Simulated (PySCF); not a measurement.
Al(H)(Me)2(NH3) (C2H10AlN), SMILES N.[AlH]([CH3])[CH3] (of its parts, which are bonded in the computed structure), neutral, multiplicity 1. Atoms are numbered in the order given.

```xyz
14

Al     0.5015     0.1988     0.0000
H      2.0756    -0.1327     0.0000
C     -0.2880     0.8553     1.6989
H      0.0428     0.2826     2.5848
H      0.0017     1.9047     1.8890
H     -1.3939     0.8396     1.6914
C     -0.2880     0.8553    -1.6989
H      0.0017     1.9047    -1.8890
H      0.0428     0.2826    -2.5848
H     -1.3939     0.8396    -1.6914
N     -0.2067    -1.7708     0.0000
H      0.1181    -2.2827    -0.8239
H      0.1181    -2.2827     0.8239
H     -1.2292    -1.8081     0.0000
```
Charge 0, spin multiplicity 1.

The structure is a stationary point at B3LYP-D3(BJ)/def2-SVP. The structure was generated by enumeration; whether it is a known compound was not checked.

The numbers are results of B3LYP-D3(BJ)/def2-SVP (PySCF), not measurements.

Frequencies are harmonic and unscaled.

```tsv
mode	ν (cm⁻¹)	IR (km/mol)	Raman (Å⁴/amu)	depolarisation	moving atoms (share of kinetic energy)
1	101	0.0	0.0	–	H 99 %
2	111	0.1	0.0	–	H 98 %
3	115	0.4	0.1	0.72	H 96 %
4	138	4.8	1.0	0.75	H 37 %, C 27 %, N 26 %, Al 11 %
5	149	5.6	1.2	0.73	H 39 %, C 36 %, N 14 %, Al 12 %
6	177	1.1	0.8	0.74	H 39 %, Al 32 %, C 25 %
7	394	7.2	1.4	0.10	N 52 %, Al 31 %, H 16 %
8	449	24.3	1.0	0.67	H 96 %
9	490	15.1	1.8	0.75	H 94 %
10	525	7.4	1.3	0.75	H 88 %, C 9 %
11	553	3.6	16.1	0.11	C 60 %, H 25 %, Al 15 %
12	614	1.6	4.9	0.75	C 39 %, H 37 %, Al 21 %
13	681	6.0	4.2	0.73	H 78 %, C 13 %
14	681	8.7	3.2	0.75	H 71 %, C 16 %
15	733	177.7	2.5	0.70	H 71 %, C 18 %, Al 11 %
16	747	207.3	3.6	0.56	H 69 %, Al 15 %, C 12 %
17	779	316.5	1.8	0.75	H 70 %, Al 19 %, C 9 %
18	1213	129.0	4.3	0.16	H 82 %, N 11 %
19	1217	36.7	0.4	0.75	H 79 %, C 21 %
20	1221	47.4	1.3	0.44	H 82 %, C 12 %
21	1429	1.0	18.8	0.75	H 95 %
22	1437	0.0	4.8	0.75	H 95 %
23	1437	0.6	14.0	0.75	H 95 %
24	1442	0.4	15.0	0.75	H 96 %
25	1623	19.9	5.9	0.75	H 95 %
26	1624	21.8	5.6	0.74	H 95 %
27	1831	296.2	115.4	0.14	H 97 %
28	2994	22.9	1.5	0.75	H 97 %
29	2995	8.8	276.9	0.00	H 97 %
30	3070	14.7	37.5	0.75	H 91 %, C 9 %
31	3071	48.1	147.6	0.74	H 91 %, C 9 %
32	3076	4.6	73.7	0.75	H 91 %, C 9 %
33	3077	40.8	139.6	0.73	H 91 %, C 9 %
34	3453	13.6	99.2	0.00	H 98 %
35	3569	34.2	50.1	0.75	H 92 %, N 8 %
36	3571	36.8	54.0	0.75	H 92 %, N 8 %
```
